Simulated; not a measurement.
Correlation energies from several functionals, in hartree. Species: Am [Rn] 5f7 7s2; Sc3+ [Ar]; Yb+ [Xe] 4f14 6s1. Method: non-relativistic Kohn-Sham, PBE, spin-polarised, spherical densities, point nucleus; computed with a radial shooting solver on a logarithmic mesh with Libxc functionals. Every spin shell is full or empty, so the densities are truly spherical. Functionals are evaluated on that one density, not self-consistently.

functional       Am      Sc3+      Yb+
PW92        -10.017   -1.5508  -7.0709
Wigner      -5.0428  -0.95265  -3.7066
PBE         -5.9723  -0.75398  -4.1043
PBEsol      -6.6658  -0.87436  -4.6075
LYP         -5.1573  -0.80267  -3.7084
P86         -6.7025  -0.86087  -4.6211
AM05        -9.4709   -1.4128  -6.6431
OP (B88)    -5.0639  -0.78428  -3.6266
revTPSS     -6.0185  -0.77363  -4.1391
r2SCAN      -6.0531  -0.74506  -4.1865
B95         -7.4560  -0.90609  -5.0918
Tao-Mo      -5.8558  -0.70002  -4.0067

Timing: 3 timed runs behind this needed 0.19 to 0.5 s of wall time each, on one thread (processor not recorded).
